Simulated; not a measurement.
Results of a calculation; reference values are marked as such.
Exchange energies: the exact (Fock) value of the Kohn-Sham orbitals and density-functional approximations, in hartree. Species: B2+ [He] 2s1; Ba [Xe] 6s2; Tb4+ [Xe] 4f7; Rf2+ [Rn] 5f14 7s2; Ba [Xe] 6s2. Code: a radial shooting solver on a logarithmic mesh with Libxc functionals. Model: non-relativistic Kohn-Sham, PBE, spin-polarised, spherical densities, point nucleus. Every spin shell is full or empty, so the densities are truly spherical. Functionals are evaluated on that one density, not self-consistently.

functional	B2+	Ba	Tb4+	Rf2+	Ba
exact	-3.21950	-189.055	-241.386	-527.453	-189.055
LDA	-2.7897	-180.27	-231.23	-509.80	-180.27
PBE	-3.1793	-188.26	-240.66	-525.85	-188.26
PW86	-3.2354	-188.61	-240.85	-525.10	-188.61
SOGGA	-3.0342	-184.91	-236.69	-519.05	-184.91
G96	-3.2167	-189.73	-242.59	-530.09	-189.73
revTPSS	-3.2278	-187.28	-239.34	-522.91	-187.28
r2SCAN	-3.2163	-188.78	-241.17	-526.27	-188.78
TASK	-3.1751	-184.85	-236.62	-518.85	-184.85

Run times: 5 timed runs behind this needed 0.13 to 0.51 s of wall time each (median 0.36 s), on one thread (processor not recorded).
